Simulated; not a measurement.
Rf+, 103 electrons, occupied as [Rn] 5f14 6d0.5 7s2 7p0.5 (fractional occupations, a model configuration).

All-electron calculation, non-relativistic Kohn-Sham, exchange-only r2SCAN, spin-polarised, spherical densities, point nucleus; open shells are filled with parallel spins first (spin-orbit coupling, left out, can overturn this in heavy ions); meta-GGA in the generalised Kohn-Sham scheme; relativity is left out, which matters for an element this heavy. Program: a radial shooting solver on a logarithmic mesh with Libxc functionals.

Energy parts (eV):
total: -934302.23
kinetic: 934302.23
electron-nucleus: -2216332.83
Hartree: 362055.93
exchange: -14327.56

Orbitals (lengths in bohr, moments of r in powers of bohr; r(90%) holds 90 % of the orbital's charge):
orbital  occ.  eigenvalue (eV)       <r^4>  r(90%)
1s up       1        -129710.5   2.001e-07  0.0258
1s down     1        -129710.5   2.001e-07  0.0258
2s up       1        -23105.28  0.00003068  0.0926
2s down     1        -23105.26  0.00003068  0.0926
2p up       3        -22439.69  0.00001889  0.0821
2p down     3        -22439.67  0.00001889  0.0821
3s down     1        -6077.609   0.0009491   0.217
3s up       1        -6077.609   0.0009491   0.217
3p up       3        -5743.771   0.0008135   0.210
3p down     3        -5743.770   0.0008135   0.210
3d up       5        -5120.493   0.0005063   0.187
3d down     5        -5120.484   0.0005063   0.187
4s up       1        -1645.052     0.01665   0.441
4s down     1        -1645.046     0.01665   0.441
4p up       3        -1483.386     0.01671   0.443
4p down     3        -1483.377     0.01671   0.443
4d up       5        -1180.651     0.01632   0.442
4d down     5        -1180.638     0.01632   0.442
4f up       7        -757.3178     0.01413   0.428
4f down     7        -757.3061     0.01413   0.428
5s up       1        -377.9323      0.2621   0.876
5s down     1        -377.9100      0.2621   0.876
5p up       3        -309.9594      0.3043   0.911
5p down     3        -309.9387      0.3043   0.911
5d up       5        -188.2542      0.4430    1.00
5d down     5        -188.2316      0.4427    1.00
6s up       1         -60.4107       6.840    1.98
6s down     1         -60.0766       6.765    1.98
6p up       3         -40.8834       10.92    2.23
5f up       7         -40.4967       1.571    1.36
6p down     3         -40.4574       10.74    2.22
5f down     7         -40.4164       1.550    1.36
6d up     0.5         -12.7710       59.58    3.42
6d down     0         -12.1004       58.14    3.40
7s up       1         -10.6201       322.0    5.23
7s down     1          -9.8253       326.0    5.24
7p up     0.5          -6.8871       590.8    6.08
7p down     0          -6.1284       580.7    6.06

The highest occupied level is 7p up at -6.887 eV. The configuration is held as typed, so some empty levels lie below it. Summed over all electrons, <r^2> = 88.86 bohr^2, which gives a Langevin (diamagnetic) susceptibility term of -70.4 x 10^-6 cm^3/mol. Virial ratio -V/T = 2.00000. Spin moment in Bohr magnetons: 1.

The run behind this needed 0.38 s of wall time on one thread (processor not recorded).
